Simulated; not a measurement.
Values are calculated unless marked as measured or tabulated.
The einsteinium ion Es66+, 33 electrons, occupied as [Ar] 3d9 4s2 4p3 4d1 (not the ground configuration). Level of theory: Dirac Kohn-Sham, BLYP, spin-unpolarised, spherical densities, finite nucleus; open shells fill j = l - 1/2 first; Fermi nuclear charge, rms radius 5.85 fm (estimated from 0.836 A^(1/3) + 0.57 fm) (a radial shooting solver on a logarithmic mesh with Libxc functionals).

Spin-orbit splittings of the eigenvalues, e(l+1/2) - e(l-1/2), with zeta = 2 splitting/(2l+1) and mean radii in bohr:

shell  occ.  splitting (eV)  zeta (eV)  <r> j=l-1/2  <r> j=l+1/2
2p        6            5571       3714      0.04017      0.05133
3p        6            1369      912.6       0.1204       0.1391
3d        9           270.6      108.2       0.1190       0.1244
4p        3           479.2      319.5       0.2505       0.2770
4d        1           96.70      38.68       0.2623       0.2693

Run time: the run behind this took 0.08 s (wall time) on one thread (processor not recorded).
